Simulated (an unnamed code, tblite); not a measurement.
Cost and result up the ladder for GaCl2Me (CH₃Cl₂Ga) (7 atoms). The state is a singlet with charge 0. Geometry: r2SCAN-D4/def2-SVP.

```xyz
7

Ga    0.2566    0.2369    0.8649
Cl    1.5330   -0.9905    2.0797
Cl   -0.3342    2.0729    1.8087
C    -0.2947   -0.2610   -0.9267
H     0.4908    0.0454   -1.6351
H    -1.2311    0.2472   -1.1954
H    -0.4204   -1.3509   -0.9961
```

The unnamed code on 4 threads of Arm Neoverse V2 on a shared host; xTB runs through tblite. Times are rough, summed over both states, and most runs start from the orbitals of an earlier one. PBE0-D4/def2-TZVP serves as the yardstick here, not as an exact answer. The other state is a doublet.

The xTB rows come from tblite.

Raw xTB energies of ions are shifted by several eV.

| level | functions | vertical IE (eV) | difference from PBE0-D4/def2-TZVP (eV) |
| --- | --- | --- | --- |
| PBE-D4/def2-TZVP | 171 | 10.34 | -0.45 |
| GFN1-xTB | 37 | 14.66 | 3.87 |
| r2SCAN-D4/def2-TZVP | 171 | 10.56 | -0.23 |
| PBE0-D4/def2-TZVP | 171 | 10.79 | 0.00 |
| GFN2-xTB | 34 | 14.50 | 3.71 |

Task: Estimate how long each takes.

Result: PBE-D4/def2-TZVP 4.2 s; PBE0-D4/def2-TZVP 9.8 s; r2SCAN-D4/def2-TZVP 10 s. On shared hardware such times vary by a factor of up to 3.
